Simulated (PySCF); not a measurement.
One of the candidates below gave these computed data.

All candidates are C6H10O3.

- 1H NMR: chemical shifts (computed TMS as zero) by class: 6.08 (1 H), 5.43 (1 H), 5.25 (1 H), 3.67 (1 H), 1.41 (3 H), 1.30 (3 H) ppm [GIAO PBE0/pcSseg-1]
- NMR, other nuclei: isotropic shieldings of nuclei other than C and H, by class: -327 (1 O), 201 (1 O), 262 (1 O) ppm [GIAO PBE0/pcSseg-1]
- Dipole: 1.98 D [PBE0/pcSseg-1]
- Rotational structure: rotational constants A, B, C: 3.227, 1.025, 0.823 GHz [GFN2-xTB]
- 13C NMR: chemical shifts (computed TMS as zero) by class: 207.3 (1 C), 125.0 (1 C), 89.3 (1 C), 81.6 (1 C), 26.5 (1 C), 25.5 (1 C) ppm [GIAO PBE0/pcSseg-1]

Gas-phase values; electronic properties from PySCF, density fitting. Levels stand in brackets. Geometry: GFN2-xTB, one conformer, isolated molecule. NMR classes are plain means over equivalent atoms (diastereotopic ones count apart unless rotation or inversion swaps them), as if these changed places fast.

Question: Which candidate is it?
A. `C=C(C)COC(=O)OC`
B. `C=C(OCC)OC(C)=O`
C. `CC(C)O[C@H]1OCC1=O`
D. `C=C(COC)OC(C)=O`
E. `CO[C@@H](C)CC(=O)C=O`

Answer: C. It is `CC(C)O[C@H]1OCC1=O`. Numbering: `[CH3:1][CH:2]([CH3:3])[O:4][C@H:5]1[O:6][CH2:7][C:8]1=[O:9]`. Its formula, C6H10O3, gives 2 degrees of unsaturation: 1 ring and 1 π bond in the structure found. 6 carbons fall into 6 classes; from least to most shielded: ketone carbonyl carbon [C8] (207.3 ppm), sp3 carbon bearing two oxygens [C5] (125.0 ppm), ring sp3 carbon bound to oxygen [C7] (89.3 ppm), chain sp3 carbon bound to oxygen [C2] (81.6 ppm), methyl carbon [C1] (26.5 ppm), methyl carbon [C3] (25.5 ppm). Hydrogen classes from least to most shielded: 1 H on an sp3 carbon bearing two oxygens, C5 (6.08 ppm), 1 H on an sp3 carbon bound to oxygen, C7 (5.43 ppm), 1 H on an sp3 carbon bound to oxygen, C7 (5.25 ppm), 1 H on an sp3 carbon bound to oxygen, C2 (3.67 ppm), 3 H on a methyl carbon, C1 (1.41 ppm, a mean of values up to 1.2 ppm apart in this geometry), 3 H on a methyl carbon, C3 (1.30 ppm, a mean of values up to 0.6 ppm apart in this geometry). The other shieldings belong to: -327 ppm, ketone oxygen [O9]; 201 ppm, ether oxygen [O4]; 262 ppm, cyclic ether oxygen [O6]. The optimised geometry has point group C1 and is an asymmetric top.

The others, at the same levels:
- `CO[C@@H](C)CC(=O)C=O` fails: its computed 13C shifts are 204.9 (1 C), 197.0 (1 C), 76.7 (1 C), 58.5 (1 C), 49.8 (1 C), 18.8 (1 C) ppm, 1H shifts are 9.27 (1 H), 3.66 (1 H), 3.58 (3 H), 3.36 (1 H), 2.74 (1 H), 1.21 (3 H) ppm and smallest rotational constant is 0.713 GHz (against 0.823 GHz).
- `C=C(C)COC(=O)OC` fails: its computed 13C shifts are 163.4 (1 C), 150.1 (1 C), 121.9 (1 C), 75.9 (1 C), 56.3 (1 C), 23.1 (1 C) ppm, 1H shifts are 5.36 (1 H), 5.34 (1 H), 4.50 (2 H), 3.90 (3 H), 2.01 (3 H) ppm and rotational constant A is 4.406 GHz (against 3.227 GHz).
- `C=C(COC)OC(C)=O` fails: its computed 13C shifts are 173.8 (1 C), 164.2 (1 C), 101.8 (1 C), 74.5 (1 C), 60.5 (1 C), 24.1 (1 C) ppm, 1H shifts are 4.89 (1 H), 4.75 (1 H), 4.46 (2 H), 3.43 (3 H), 2.14 (3 H) ppm and rotational constant A is 1.875 GHz (against 3.227 GHz).
- `C=C(OCC)OC(C)=O` fails: its computed 13C shifts are 173.1 (1 C), 169.5 (1 C), 72.0 (1 C), 66.3 (1 C), 23.3 (1 C), 16.8 (1 C) ppm, 1H shifts are 3.96 (1 H), 3.82 (2 H), 3.54 (1 H), 2.11 (3 H), 1.42 (3 H) ppm and rotational constant A is 2.799 GHz (against 3.227 GHz).

Each candidate is one conformer, not necessarily the lowest. Dipoles, sizes and rotational constants follow the conformer. The torsions of the flexible species, by atom-mapped SMILES:
- `[CH3:1][CH:2]([CH3:3])[O:4][C@H:5]1[O:6][CH2:7][C:8]1=[O:9]`: C1–C2–O4–C5 -74°, C2–O4–C5–O6 83°
- `[CH3:1][O:2][C@@H:3]([CH3:4])[CH2:5][C:6](=[O:7])[CH:8]=[O:9]`: C1–O2–C3–C4 74°, O2–C3–C5–C6 163°, C3–C5–C6–O7 4°, C5–C6–C8–O9 3°
- `[CH2:1]=[C:2]([CH3:3])[CH2:4][O:5][C:6](=[O:7])[O:8][CH3:9]`: C1–C2–C4–O5 121°, C2–C4–O5–C6 -179°, C4–O5–C6–O7 -1°, O5–C6–O8–C9 -179°
- `[CH2:1]=[C:2]([CH2:3][O:4][CH3:5])[O:6][C:7]([CH3:8])=[O:9]`: C1–C2–C3–O4 -138°, C2–C3–O4–C5 -166°, C1–C2–O6–C7 -143°, C2–O6–C7–C8 -168°
- `[CH2:1]=[C:2]([O:3][CH2:4][CH3:5])[O:6][C:7]([CH3:8])=[O:9]`: C1–C2–O3–C4 -9°, C2–O3–C4–C5 -172°, C1–C2–O6–C7 124°, C2–O6–C7–C8 176°

Cost: 5 timed runs behind this (PBE0/pcSseg-1 NMR shielding; inputs of 19 atoms) needed 33 to 79 s of wall time each (median 38 s), on one thread of Arm Neoverse N1 or Arm Neoverse V2 (where recorded). Some hosts were shared with other jobs.
